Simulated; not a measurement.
The structure below was handed to an optimiser as a first guess. Cl2K2, start arrangement: centred triangle, atoms in the order K-Cl-K-Cl.

```xyz
4

K      0.0000     0.0000     0.0000
Cl     3.4400     0.0000     0.0000
K     -1.7200     2.9791     0.0000
Cl    -1.7200    -2.9791     0.0000
```
Charge 0, spin multiplicity 1.

Level of theory: PBE0-D3(BJ)/def2-TZVP, restricted.

After 15 energy evaluations the energy has fallen by 111.0 kcal/mol and the atoms rearrange to a network that is planar, 4 bonds (2 Cl with 2 neighbours, 2 K with 2 neighbours). Against the start: No longer counted as bonds: K1–K3 (3.44 → 3.92 Å). Newly counted as bonds: Cl2–K3 (5.96 → 2.88 Å), K3–Cl4 (5.96 → 2.88 Å). The end point (D2h): minimum.

Final geometry:
Bonds (Å): K1–Cl2 2.881, K1–Cl4 2.881, Cl2–K3 2.881, K3–Cl4 2.881; angles (°): Cl2–K1–Cl4 94.2, K1–Cl2–K3 85.8, Cl2–K3–Cl4 94.2, K1–Cl4–K3 85.8.

Bonds are judged by distance (1.2 times the sum of covalent radii, 1.32 for bridging hydrogen, 1.5 where pieces are held stiffly; atoms across a flat four-ring of two O, N, S or halogen bridges, and doubly bridged s-block atoms, are not joined).
